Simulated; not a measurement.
Consider the cleavage of the B–Si bond: `B[Si](C)(N)O` + `C=CCN` → `BNCC=C` + `C[SiH](N)O`.

Gas-phase electronic energies from the program, PBE0-D4/def2-TZVP geometries. CBS: MP2 limit from def2 TZ/QZ plus the TZ coupled-cluster correction, frozen cores. Functionals use def2-TZVPP. Each species was taken in one conformer, which may not be the lowest.

```csv
species,PBE0-D4 energy (Eh)
`B[Si](C)(N)O`,-487.03993
`C=CCN`,-173.10967
`BNCC=C`,-198.56684
`C[SiH](N)O`,-461.65590
```

Q: Work out ΔE.

A: ΔE = (-198.56684) + (-461.65590) − (-487.03993) − (-173.10967) = -0.07314 Eh = -192.0 kJ/mol. CCSD(T)/CBS gives -193.8 kJ/mol.

Largest T1 diagnostic among the species: 0.012.

Leaving LDA and LC-ωPBE aside and taking each functional with its dispersion term where it has one, the values, not all of them listed here, spread over 14.5 kJ/mol, from CAM-B3LYP-D4 to revPBE-D4. LDA lies −16.4 kJ/mol from PBE without D4. At CCSD(T), def2-SVP lies −19.1 kJ/mol from the extrapolated value and def2-TZVPP −1.2 kJ/mol.

Wall-clock times of runs on species here: PBE0-D4/def2-TZVP vibrational analysis (4 runs), 86 s to 3 min each. They ran on 2 to 4 threads of Arm Neoverse V1 or virtual AMD Turin (where recorded). Some shared hosts; development build.
